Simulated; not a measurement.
Calculated with an electronic-structure code (gas phase, PBE0-D4/def2-TZVP geometries, no zero-point term in ΔE). CBS: MP2 limit from def2 TZ/QZ plus the TZ coupled-cluster correction, frozen cores. Functionals use def2-TZVPP. Scalar relativity is left out up to krypton. Each species was taken in one conformer, which may not be the lowest.

`C[BH][ZnH]` + `NC[SiH3]` → `CBNC[SiH3]` + `[ZnH2]`  (cleavage of the B–Zn bond)

| level | ΔE (kJ/mol) |
| --- | --- |
| PBE-D4 | -178.4 |
| r2SCAN-D4 | -183.1 |
| B2PLYP | -182.1 |
| PBE | -174.7 |
| MP2/def2-TZVPP | -185.3 |
| CCSD(T)/def2-TZVPP | -182.0 |
| HF/def2-QZVPP | -180.0 |
| MP2/CBS(def2) | -180.9 |

**Question.** What does CCSD(T)/CBS give? (An estimate is asked.)

**Answer.** Computed: -177.6 kJ/mol. The listed levels differ from it by -0.8, -5.5, -4.5, 2.9, -7.7, -4.4, -2.4, -3.3 kJ/mol.

Largest T1 diagnostic among the species: 0.016.

The D4 term adds −5.5 kJ/mol with B3LYP and −3.3 kJ/mol with PBE0; it sums over pairs of atoms, weighted by their polarisabilities, and B3LYP, whose exchange is more repulsive, gets the larger term.

B3LYP here is the variant with VWN-RPA as its local correlation; programs differ in this.

CCSD(T)/CBS has its own doubt, a few kJ/mol, so smaller differences from it don't rank the levels.

Wall times of runs on species here (3 to 15 atoms): PBE-D4/def2-TZVPP single point (4 runs), 0.85 to 2.9 s each; CCSD(T)/def2-TZVPP single point (2 runs), 38 s to 3.5 min each. They ran on 2 to 4 threads of various Arm Neoverse and Intel Xeon processors (where recorded). Some hosts were shared, and the program was a development build.
